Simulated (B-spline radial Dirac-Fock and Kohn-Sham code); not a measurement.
## Core-hole lifetimes of Ra⁵⁺

System: Ra⁵⁺, configuration [Xe] 4f14 5d10 6s2 6p3.

The run's input, task.json:

```json
{"items": [{
  "Z": 88,
  "q": 5,
  "cfg": [[1, 0, 2], [2, 0, 2], [2, 1, 6], [3, 0, 2], [3, 1, 6], [3, 2, 10], [4, 0, 2], [4, 1, 6], [4, 2, 10], [4, 3, 14], [5, 0, 2], [5, 1, 6], [5, 2, 10], [6, 0, 2], [6, 1, 3]],
  "A": 226,
  "rrms": 5.7211,
  "do": ["binding", "quiet", "decay"],
  "holes": ["K", "L1", "L2", "L3", "M1", "M2", "M3", "M4", "M5", "N1", "N2", "N3", "N4", "N5", "N6", "N7"]
}]}
```

Command: `python xray_run.py task.json out`

Calculated with a radial finite-basis atomic code, using a relativistic independent-particle model: LDA orbitals of the hole state, radiative multipoles to third order, Auger rates from the Coulomb interaction with a continuum orbital, Dirac-Fock energies.

Partial widths are in eV. Coster-Kronig decay leaves a hole in the same principal shell; its rates are the weakest part of the model, often 1.5 to 2.5 times too large and more for N holes. Holes without an open Auger channel, or with an unreliable SCF state, are not listed.

```csv
hole,radiative,Auger,Coster-Kronig,total,fluorescence yield,lifetime (fs)
K,75.9,1.92,0,77.8,0.975,0.00846
L1,1.95,2.18,11.2,15.3,0.128,0.0430
L2,3.38,3.06,0.823,7.27,0.465,0.0905
L3,2.90,4.36,0,7.26,0.399,0.0907
M1,0.0863,1.51,17.1,18.7,0.00462,0.0352
M2,0.0960,1.62,12.2,13.9,0.00690,0.0473
M3,0.106,2.18,7.75,10.0,0.0105,0.0656
M4,0.132,2.96,0.00710,3.10,0.0427,0.212
M5,0.123,3.15,0,3.28,0.0377,0.201
N1,0.00434,0.350,11.1,11.4,0.000380,0.0576
N2,0.00590,0.367,12.7,13.1,0.000452,0.0504
N3,0.00416,0.412,6.78,7.19,0.000578,0.0915
N4,0.00310,0.533,5.08,5.61,0.000552,0.117
N5,0.00247,0.609,4.69,5.30,0.000467,0.124
N6,7.10e-05,0.0681,0,0.0682,0.00104,9.66
N7,6.52e-05,0.0662,0,0.0663,0.000983,9.93
```
